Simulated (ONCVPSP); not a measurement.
**What one change does to a pseudopotential (Am, ONCV)**

ONCVPSP 4.0.1 input, shortened (lines: element, Z, core and valence counts, functional; n l f; lmax; l rc ep ncon nbas qcut; lloc lpopt rc5 dvloc0; l nproj debl; icmod fcfact rcfact), PBE, scalar-relativistic:

```
  Am 95.00   13    4        4      upf
    1    0    2.00
    2    0    2.00
    2    1    6.00
    3    0    2.00
    3    1    6.00
    3    2   10.00
    4    0    2.00
    4    1    6.00
    4    2   10.00
    4    3   14.00
    5    0    2.00
    5    1    6.00
    5    2   10.00
    5    3    7.00
    6    0    2.00
    6    1    6.00
    7    0    2.00
    3
    0    2.55    0.00    4    9    4.10
    1    2.10    0.00    5    9    6.10
    2    2.40    0.36    5    8    3.90
    3    1.05    0.00    4    8   10.70
    4    5    0.75    1.00
    0    2    0.60
    1    3    2.10
    2    1    3.60
    3    2    3.00
    0    0.00    0.00
```

In the d channel the program set the typed energies aside and used 0.050 Ha.

Change: s: qcut 4.6; p: qcut 6.8; d: qcut 4.4; f: qcut 12.

Cutoffs: the cutoffs (Ha) at which the residual kinetic energy of the hardest occupied pseudo-wave falls to 1 and 0.1 mHa per electron; they do not see the model core or the augmentation charge, which bear on the density cutoff. Errors are all-electron minus pseudo energies relative to the spin-unpolarised reference configuration.

Task: How do hardness, ghosts and transferability respond?

Result: The potential gets softer (98 Ha and 232 Ha → 67 Ha and 144 Ha); both files keep a bound ghost (d, p, s); the errors of the 3 common tests hardly move.

| quantity | base | changed |
| --- | --- | --- |
| cutoff, loose | 98 Ha | 67 Ha |
| cutoff, tight | 232 Ha | 144 Ha |
| loose cutoff by channel | s 4.9 Ha, p 15 Ha, f 98 Ha | s 6.4 Ha, p 17 Ha, f 67 Ha |
| bound ghosts | s, p, d | s, p, d |
| GHOST(+) flags under 300 eV | p at 296.8 eV | p at 296.4 eV |
| tests with a reliable result | 3 of 4 | 3 of 4 |
| error for 5f7 6s2 6p6 7s1, meV [ΔE 6.39 eV] | -4.1 | -4.1 |
| error for 5f7 6s2 6p6 7s0, meV [ΔE 18.27 eV] | -8.2 | -8.7 |
| error for 5f6 6s2 6p6 7s2, meV [ΔE 7.92 eV] | +48 | +42 |
| s: phases at 2.59 bohr within 0.05 rad from the reference energy up to (Ha; the scan ends near 5) | 4.4 | n/a |
| p: phases at 2.13 bohr within 0.05 rad from the reference energy up to (Ha; the scan ends near 5) | to the end of the scan | to the end of the scan |
| d: phases at 2.44 bohr within 0.05 rad from the reference energy up to (Ha; the scan ends near 5) | 1.7 | 1.7 |
| f: phases at 1.07 bohr within 0.05 rad from the reference energy up to (Ha; the scan ends near 5) | to the end of the scan | to the end of the scan |

 A true bound ghost makes a file unfit for plane-wave use even where its test errors are small: the radial tests pick states by their node count and pass the ghost by.

The phases are scanned on a grid, which can step over a narrow ghost, so a range of agreement may be shorter than given.

Cost: two timed runs behind this took 5.5 s of wall time each, on one thread (processor not recorded).
